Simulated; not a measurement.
Coupled-cluster diagnostics for Ge2C4.

Geometry of the singlet (r2SCAN-D4/def2-SVP):

Cartesian coordinates in Å:
```
Ge -0.880 -1.190 -1.298
Ge 0.723 0.044 1.830
C 0.045 1.135 0.256
C 0.182 0.521 -1.026
C -0.837 -0.061 0.298
C 0.767 -0.449 -0.061
```

Correlated methods freeze 22 core orbitals; core or outer-core shells of Ge are correlated, in sets that lack core-valence functions. Another isomer (singlet) lies 0.70 eV lower at PBE0-D4/def2-TZVP; other spin states weren't run for this one.

(1) Estimate the CCSD(T) correlation energy, the shares of MP2 and (T), T1 and the reference's ⟨S²⟩ for: charge 0, singlet, own geometry in def2-TZVPP; and the rough time on 4 threads of Arm Neoverse V2 on a shared host.

Results:

(1) 
```csv
state,basis,correlation (eV),MP2 share (%),(T) share (%),T1,⟨S²⟩ (pure),wall time
"charge 0, singlet, own geometry",def2-TZVPP,-30.936,97.2,6.4,0.017,0.00 (0.00),3.2 min
```
Customary marks for T1 are 0.02 (closed shells), 0.045 (open shells) and about 0.05 (3d metals). T1 stays under 0.02 throughout.
